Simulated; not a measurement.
Correlation energies from several functionals, in hartree. Species: Cn [Rn] 5f14 6d10 7s2; Si10+ [He] 2s2; Cr+ [Ar] 3d5; Ge3+ [Ar] 3d10 4s1; Ti4+ [Ar]. Calculated with a radial shooting solver on a logarithmic mesh with Libxc functionals: non-relativistic Kohn-Sham, r2SCAN, spin-polarised, spherical densities, point nucleus; meta-GGA in the generalised Kohn-Sham scheme. Every spin shell is full or empty, so the densities are truly spherical. Functionals are evaluated on that one density, not self-consistently.

functional	Cn	Si10+	Cr+	Ge3+	Ti4+
PW92	-12.205	-0.37260	-1.9225	-2.7121	-1.5859
Wigner	-6.0871	-0.21493	-1.1114	-1.5359	-0.95750
Chachiyo	-12.085	-0.36716	-1.8854	-2.6728	-1.5604
PBEsol	-8.2435	-0.13403	-1.1285	-1.6326	-0.88880
LYP	-6.2575	-0.13440	-1.0077	-1.4363	-0.81419
P86	-8.2968	-0.16585	-1.1076	-1.6181	-0.87882
AM05	-11.581	-0.32712	-1.7627	-2.5040	-1.4457
TPSS	-7.4180	-0.10937	-0.98223	-1.4294	-0.77099
revTPSS	-7.4700	-0.11326	-1.0000	-1.4488	-0.78571
SCAN	-7.4713	-0.11176	-0.97986	-1.4307	-0.74850
r2SCAN	-7.4711	-0.11216	-0.98628	-1.4393	-0.75608

Timing: 5 timed runs behind this took 0.06 to 0.29 s of wall time each (median 0.13 s), on one thread (processor not recorded).
